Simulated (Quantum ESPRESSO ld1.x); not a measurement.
Species: the neptunium ion Np49+. Configuration: [Kr] 4d8. Method: Dirac Kohn-Sham, LDA (Slater exchange, Perdew-Zunger correlation), spin-unpolarised, spherical densities, point nucleus; open shells are shared between the two j in proportion to 2j + 1; computed with ld1.x of Quantum ESPRESSO 7.5.

Normalised radial functions P(r) = r R(r) (large component), r in bohr:

r	4p1/2	4p3/2
0.002004	0.1179	0.0254
0.002548	0.1492	0.0389
0.003239	0.1901	0.0591
0.004117	0.2431	0.0890
0.005234	0.3112	0.1325
0.006654	0.3974	0.1942
0.008458	0.5031	0.2791
0.01067	0.6222	0.3869
0.01356	0.7545	0.5249
0.01724	0.8767	0.6813
0.02191	0.9532	0.8318
0.02786	0.9304	0.9303
0.03542	0.7442	0.9072
0.04502	0.3460	0.6838
0.05723	-0.2484	0.2140
0.07218	-0.8799	-0.4233
0.09176	-1.3173	-1.0592
0.1166	-1.2008	-1.3121
0.1483	-0.3683	-0.8589
0.1885	0.9100	0.2689
0.2396	1.9521	1.5130
0.3046	2.1466	2.1069
0.3873	1.5254	1.7614
0.4884	0.7275	0.9705
0.6209	0.2084	0.3248
0.7893	0.0329	0.0610
1.003	0.0025	0.0056

4p1/2: eigenvalue -3389.3 eV, 2 radial nodes at r = 0.0521, 0.160 bohr, <r> = 0.290 bohr, 90 % of the charge inside 0.416 bohr. 4p3/2: eigenvalue -3087.4 eV, 2 radial nodes at r = 0.0622, 0.179 bohr, <r> = 0.317 bohr, 90 % of the charge inside 0.454 bohr.

Time and hardware: the run behind this took 1.1 s of wall time on one thread (processor not recorded).
